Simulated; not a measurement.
Computed with an electronic-structure code on PBE0-D4/def2-TZVP structures; ΔE is electronic, products minus reactants. CBS: MP2 limit from def2 TZ/QZ plus the TZ coupled-cluster correction, frozen cores. This one scheme is used for every species. Functionals use def2-TZVPP. B3LYP here is the variant with VWN-RPA as its local correlation; programs differ in this. HSE06 is defined as in plane-wave codes. For Se outer-core shells are correlated without core-valence functions, which leaves a few kJ/mol of doubt a bond. Scalar relativity is left out up to krypton. One conformer a species, not always the lowest.

Reaction (ligand exchange at the Si–C bond): `N[SiH](F)CF` + H₂Se → `N[SiH](F)[SeH]` + `CF`

`N[SiH](F)CF`:

Cartesian coordinates in Å:
```
N -0.874 -1.324 -0.063
Si -0.421 0.225 -0.572
F 0.226 0.282 -2.040
C 0.881 0.837 0.646
F 1.731 -0.218 0.988
H -1.664 -1.815 -0.445
H -0.185 -1.949 0.323
H -1.604 1.113 -0.633
H 0.416 1.206 1.566
H 1.493 1.643 0.229
```

H₂Se:

Z-matrix (Å, degrees):
```
Se
H 1 1.467
H 1 1.467 2 91.2
```

`N[SiH](F)[SeH]`:

Z-matrix (Å, degrees):
```
Si
F 1 1.597
Se 1 2.261 2 113.9
N 1 1.695 2 105.7 3 119.9
H 1 1.481 2 105.0 3 -114.3
H 3 1.469 1 92.3 2 71.4
H 4 1.005 1 121.5 2 -160.7
H 4 1.007 1 121.9 2 42.1
```

`CF`:

Z-matrix (Å, degrees):
```
C
F 1 1.376
H 1 1.092 2 109.1
H 1 1.092 2 109.1 3 -120.0
H 1 1.092 2 109.1 3 120.0
```

| level | ΔE (kJ/mol) | difference from CCSD(T)/CBS |
| --- | --- | --- |
| LDA (SPW92) | -70.8 | 9.1 |
| PBE-D4 | -76.0 | 3.9 |
| revPBE-D4 | -75.7 | 4.2 |
| BLYP-D4 | -71.6 | 8.3 |
| r2SCAN-D4 | -77.9 | 2.0 |
| B97M-V | -75.9 | 4.0 |
| PBE0-D4 | -79.4 | 0.5 |
| B3LYP-D4 | -74.7 | 5.2 |
| r2SCANh-D4 | -79.1 | 0.8 |
| r2SCAN0-D4 | -80.6 | -0.7 |
| HSE06-D4 | -79.7 | 0.2 |
| BHLYP-D4 | -79.1 | 0.8 |
| CAM-B3LYP-D4 | -70.8 | 9.1 |
| ωB97X-V | -73.2 | 6.7 |
| B2PLYP | -76.1 | 3.8 |
| PBE-QIDH | -82.2 | -2.3 |
| PBE | -75.0 | 4.9 |
| BLYP | -69.8 | 10.1 |
| r2SCAN | -78.0 | 1.9 |
| PBE0 | -78.5 | 1.4 |
| B3LYP | -72.8 | 7.1 |
| r2SCAN0 | -80.5 | -0.6 |
| HSE06 | -78.7 | 1.2 |
| BHLYP | -75.7 | 4.2 |
| CAM-B3LYP | -69.6 | 10.3 |
| LC-ωPBE | -73.7 | 6.2 |
| RPA@PBE/def2-TZVPP | -70.9 | 9.0 |
| HF/def2-SVP | -74.7 | 5.2 |
| MP2/def2-SVP | -75.0 | 4.9 |
| CCSD/def2-SVP | -68.4 | 11.5 |
| CCSD(T)/def2-SVP | -68.3 | 11.6 |
| HF/def2-TZVPP | -79.7 | 0.2 |
| MP2/def2-TZVPP | -83.1 | -3.2 |
| CCSD/def2-TZVPP | -75.2 | 4.7 |
| CCSD(T)/def2-TZVPP | -75.6 | 4.3 |
| HF/def2-QZVPP | -79.8 | 0.1 |
| MP2/def2-QZVPP | -85.6 | -5.7 |
| SCS-MP2/def2-QZVPP | -81.7 | -1.8 |
| HF/CBS(def2) | -79.8 | 0.1 |
| CCSD/CBS(def2) | -79.5 | 0.4 |
| CCSD(T)/CBS | -79.9 | 0 |

What do rigid-rotor, harmonic-oscillator terms from PBE0-D4/def2-TZVP frequencies (298.15 K, 1 bar) make of the CCSD(T)/CBS value? (Estimate.)

Computed: ΔZPE = +10.2 kJ/mol, ΔH = -70.3 kJ/mol, ΔS = 2 J/(mol·K), ΔG = -70.9 kJ/mol.

Largest T1 diagnostic among the species: 0.011.

From BLYP to BHLYP (50 % exact exchange), in def2-TZVPP and without D4, ΔE moves by −5.9 kJ/mol. At CCSD(T), def2-SVP lies +11.6 kJ/mol from the extrapolated value and def2-TZVPP +4.3 kJ/mol.

CCSD(T)/CBS has its own doubt, a few kJ/mol and more with outer-core shells, so smaller differences from it don't rank the levels.

Wall-clock times of runs on species here (3 to 10 atoms): HSE06-D4/def2-TZVPP single point, 0.65 s on 2 threads; revPBE-D4/def2-TZVPP single point (4 runs), 0.45 to 2 s each on 2 to 4 threads; CAM-B3LYP-D4/def2-TZVPP single point (4 runs), 0.65 to 3.4 s each on 2 to 4 threads; LC-wPBE/def2-TZVPP single point (3 runs), 0.72 to 2.7 s each on 2 to 4 threads; PBE0-D4/def2-TZVP relaxation (4 runs), 3.7 to 31 s each on 2 to 4 threads; PBE0-D4/def2-TZVP vibrational analysis (4 runs), 4.5 s to 2.3 min each on 2 to 4 threads. They ran on AMD EPYC 7R13 or Intel Xeon 6975P-C (where recorded). Some hosts were shared, so the times are rough. The program was a development build.
